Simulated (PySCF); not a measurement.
**Ions at one geometry of [Lr(PH3)]3+**

PySCF 2.14.0, RKS PBE0, Lr Stuttgart RSC 1997 with ECP60, P def2-SVP, H def2-SVP; non-relativistic Hamiltonian with scalar-relativistic core potentials where named; density fitting; no spin-orbit coupling; singlets restricted, open shells unrestricted. The geometry is relaxed for charge +3, singlet, vacuum:

```xyz
5

Lr    0.0000    0.0000   -0.1789
P     0.0000    0.0000    2.6848
H     1.3486    0.0000    3.1545
H    -0.6743    1.1679    3.1545
H    -0.6743   -1.1679    3.1545
```

Energies count from the relaxed state; an electron taken off or put on is at rest in vacuum. Charges and spins are Mulliken's.

```tsv
state	energy (eV)	spin squared	charge on Lr1 (e)	spin on Lr1 (e)	dipole about the centre of mass (D)
charge +3, singlet, vacuum	0.00	0.00	2.22	0.00	6.83
charge +4, doublet, vacuum	27.35	0.75	2.70	0.24	13.55
```

**Question.** What does the state charge +2, doublet, vacuum give?

**Answer.** energy (eV) -18.27, spin squared 0.75, charge on Lr1 (e) 1.52, spin on Lr1 (e) 0.89, dipole about the centre of mass (D) 5.09.

With an electron taken off (doublet) the charges change, summed by element, by Lr +0.48 e, P +0.22 e, H +0.30 e. The vertical ionisation energy is 27.35 eV, against −ε(HOMO) = 25.04 eV of the relaxed state. The level lies 2.3 eV too high, as is usual for semilocal functionals and global hybrids, which keep a self-interaction error.

With an electron put on (doublet) the charges change, summed by element, by Lr -0.70 e, P -0.09 e, H -0.21 e. The vertical electron affinity is 18.27 eV, against −ε(LUMO) = 20.29 eV of the relaxed state.

Open shells may have lower solutions than those found.

No other spin state of this charge was computed.

Time and hardware: 5 timed runs behind this (inputs of 5 atoms) needed 3.6 to 50 s of wall time each (median 18 s), on 2 threads of Arm Neoverse V1. The hosts were shared with other jobs, which can slow a run.
